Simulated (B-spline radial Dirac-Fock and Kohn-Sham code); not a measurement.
## How the binding energies of Mt⁶⁶⁺ add up

System: Mt⁶⁶⁺, [Kr] 4d7 (predicted ground configuration); nuclear rms radius 6.0196 fm (A = 277).

Calculated with a radial B-spline solver, using Dirac-Fock energy differences between relaxed states, corrected for Breit and QED terms. Correlation energy is missing from these numbers. Energies are counted from the vacuum level. Subshells whose hole state is unreliable or did not converge are left out.

All terms are in eV, carry their sign (relaxation lowers the binding energy) and add up to the binding energy; ⟨r⟩ is the mean radius of the orbital in the initial state.

```tsv
subshell	−ε (Koopmans)	relaxation	Gaunt	retardation	self-energy	vacuum polarisation	binding energy	⟨r⟩ (bohr)
K (1s)	182776.1	-84.12	-986.97	96.01	-714.65	237.37	181323.8	0.010
L1 (2s)	40023.9	-34.40	-136.90	11.85	-133.97	44.61	39775.1	0.042
L2 (2p1/2)	38978.3	-41.74	-223.58	17.00	-26.75	10.06	38713.3	0.033
L3 (2p3/2)	29668.5	-31.25	-126.13	33.01	-12.21	-1.14	29530.8	0.046
M1 (3s)	13534.5	-9.83	-31.79	3.10	-31.76	10.96	13475.2	0.111
M2 (3p1/2)	13053.2	-11.36	-49.28	3.02	-7.29	2.78	12991.0	0.103
M3 (3p3/2)	10746.8	-8.13	-27.88	7.52	-3.78	-0.36	10714.2	0.125
M5 (3d5/2)	9618.1	-9.78	-15.36	2.30	0.56	-0.37	9595.5	0.112
N1 (4s)	6210.9	-1.70	-10.66	1.19	-10.35	3.59	6192.9	0.227
N2 (4p1/2)	5981.0	-1.93	-15.88	1.10	-2.34	0.94	5962.8	0.221
N3 (4p3/2)	5215.2	-1.35	-8.97	2.65	-1.28	-0.13	5206.1	0.254
N4,5 (4d)	4800.5	-1.48	-5.55	0.93	0.25	-0.13	4794.5	0.249
```

For the deepest level, K (1s), the Breit terms make up -0.491 % of the binding energy, QED -0.263 % and orbital relaxation -0.046 %.

Spin-orbit splittings: 2p 9182.5 eV, 3p 2276.9 eV, 4p 756.7 eV.

Going to the tabulated ground configuration of the next ion removes an electron from N4,5 (4d), computed at 4794.5 eV. NIST lists 4740 ± 40 eV as the ionisation energy of this species (theoretical), -54.51 eV from the computed value. Where a p, d or f shell is open in either ion the computed value averages over both j values and all terms, while the table refers to the lowest levels; that difference holds spin-orbit splitting (largest in heavy or highly charged ions), term energies where several electrons share open shells, and correlation, and it can reach 10 % or more.
